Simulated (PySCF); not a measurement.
The calculation used PySCF 2.14.0, delta-SCF UKS SCAN, pcX-2 on the ionised atom, pcseg-1 elsewhere, spin-free X2C. Geometries: PBE0-D3(BJ)/def2-SVP; isolated species, one conformer each. Values against the vacuum level.

Question: Rank by computed C 1s binding energy, lowest first.
A. C4 in `[C-:1]#[N+:2][CH2:3][CH:4]=[CH2:5]`
B. C4 in `[CH:1]#[C:2][C@@H:3]1[CH2:4][NH:5]1`
C. C1 in `[CH:1]#[C:2]/[CH:3]=[N:4]/[CH3:5]`
D. C2 in `[CH3:1][C:2]#[C:3][SiH2:4][F:5]`
E. C1 in `[CH3:1]/[CH:2]=[CH:3]\[C:4](=[O:5])[O-:6]`

Answer: E (286.34 eV), C (290.54 eV), D (290.90 eV), A (291.29 eV), B (291.70 eV).

The highest is bonded to N, C and 2 H, the lowest to C and 3 H in a species of charge -1; the range is 5.36 eV.

Question: Order these sites by rising N 1s binding energy.
A. Nitrogen in `C#C/C=N/C`
B. Nitrogen in `C#C[C@@H]1CN1`
C. Nitrogen in `[C-]#[N+]CC=C`

Answer: A (404.68 eV), B (405.27 eV), C (406.34 eV).

The highest is bonded to C (triple bond) and C, the lowest to C (double bond) and C; the range is 1.66 eV.

2 of these hole states are spin-contaminated (⟨S²⟩ up to 0.88, against 0.75; counted from 0.85) and less certain. The basis sets have no added diffuse functions, a weakness for anions.

Run times: 5 timed runs behind this (inputs of 10 to 11 atoms) took 29 to 46 s of wall time each (median 30 s), on one thread of Arm Neoverse N1 (where recorded). Some hosts were shared with other jobs, which can slow a run.
